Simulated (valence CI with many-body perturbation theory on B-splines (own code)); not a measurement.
# Valence orbitals of No LXXII

Method: relativistic CI+MBPT: three valence electrons over a frozen Dirac-Fock core [Ar] 3d10, radial functions for each j: 11 s, 11 p, 10 d, 8 f, 5 g, 2 h, with the one-electron correlation potential Σ1 (screened to all orders), the two-electron term Σ2, the three-electron term Σ3, Breit, model QED; selected single and double excitations, second order for the rest, scaled by the run's own slope (own B-spline code, finite nucleus).

The last digits are not significant, and no measured levels were compared; by estimate large intervals hold to a few tenths of a per cent, small ones and those within an open d or f shell to about a per cent.

These are the spectroscopic orbitals of the CI (the correlating ones are not listed), shaped by the core and the other valence electrons. h is the expectation value of the core's Dirac-Fock operator, without the valence repulsion; Σ1 is computed up to l = 3 at one energy for each symmetry, that of its lowest orbital but kept below the first core excitation, so for empty shells it is not the orbital's own correlation shift; Breit and QED include the response of the core.

```csv
Orbital,h (hartree),Σ1 (cm⁻¹),Breit (cm⁻¹),QED (cm⁻¹),⟨r⟩ (bohr)
4s1/2,-228.63,-18343,60116,45030,0.2447
5s1/2,-137.6,-6736,27035,21021,0.4073
6s1/2,-91.861,-3302,14173,11360,0.6124
7s1/2,-65.646,-1892,8461,6840,0.8587
8s1/2,-49.236,-1192,5457,4434,1.147
9s1/2,-38.288,-802,3725,3037,1.476
4p1/2,-222.08,-20351,93900,8275,0.2390
5p1/2,-134.39,-7515,42697,3874,0.4048
6p1/2,-90.07,-3734,22452,2123,0.6120
7p1/2,-64.55,-2154,13504,1287,0.8608
8p1/2,-48.519,-1363,8752,838,1.151
9p1/2,-37.793,-920,5995,576,1.483
4p3/2,-200.93,-14882,44292,9312,0.2660
5p3/2,-124.29,-6098,20845,4483,0.4392
6p3/2,-84.474,-3169,13280,2503,0.6537
7p3/2,-61.13,-1875,8115,1538,0.9099
8p3/2,-46.278,-1206,5320,1011,1.208
9p3/2,-36.246,-823,3676,701,1.547
4d3/2,-191.71,-18373,40153,-1167,0.2517
5d3/2,-119.82,-7251,19149,-469,0.4289
6d3/2,-81.977,-3725,10621,-237,0.6473
7d3/2,-59.595,-2194,6509,-137,0.9073
8d3/2,-45.267,-1408,4277,-86.7,1.209
4d5/2,-187.58,-16359,25966,743,0.2586
5d5/2,-117.78,-6436,11847,447,0.4373
6d5/2,-80.818,-3308,6630,276,0.6574
7d5/2,-58.875,-1951,4023,179,0.9191
8d5/2,-44.79,-1254,2628,122,1.222
4f5/2,-178.14,-17133,19066,-1387,0.2293
5f5/2,-113.53,-5691,8065,-660,0.4127
6f5/2,-78.496,-2870,4207,-368,0.6365
7f5/2,-57.461,-1697,2510,-227,0.9019
4f7/2,-176.82,-15610,9388,-459,0.2324
5f7/2,-112.8,-5229,4061,-188,0.4163
6f7/2,-78.07,-2663,2200,-98.0,0.6408
7f7/2,-57.191,-1585,1333,-58.0,0.9068
5g7/2,-110.44,,1183,-198,0.3730
6g7/2,-76.758,,933,-133,0.5992
7g7/2,-56.385,,639,-89.3,0.8672
5g9/2,-110.12,,238,24.7,0.3749
6g9/2,-76.566,,191,-1.3,0.6013
7g9/2,-56.262,,125,-5.6,0.8696
6h9/2,-76.299,,,,0.5372
6h11/2,-76.176,,,,0.5386
```

Among the shells of the start configuration 4s2 4p1, Σ1 is largest in size for 4p1/2, where it is 0.042 % of h.

Lowest root of each symmetry, sizes in configuration state functions:

```csv
J,Parity,Roots,Reference,Variational,Second order,Change by selected CI (cm⁻¹),Change by second order (cm⁻¹)
1/2,even,15,82,10339,8378,-4993,0
3/2,even,23,136,17493,13625,-3511,0
5/2,even,24,150,21662,15198,-4214,0
7/2,even,19,122,20898,17176,-5138,-2
9/2,even,11,84,15877,13658,-5606,-2
11/2,even,3,40,9606,17686,-3714,-5
13/2,even,1,18,5615,10916,-7103,-3
1/2,odd,16,72,11701,9941,-5192,0
3/2,odd,26,122,20717,14935,-4683,0
5/2,odd,27,132,23783,13038,-4557,0
7/2,odd,22,112,23151,14993,-4600,-1
9/2,odd,14,70,19277,14962,-2807,-1
11/2,odd,6,37,12215,15131,-5503,-2
13/2,odd,2,13,6390,13121,-4963,-3
```

The calculation behind this needed 2 min on one thread of Arm Neoverse V1. The host was shared with other jobs.
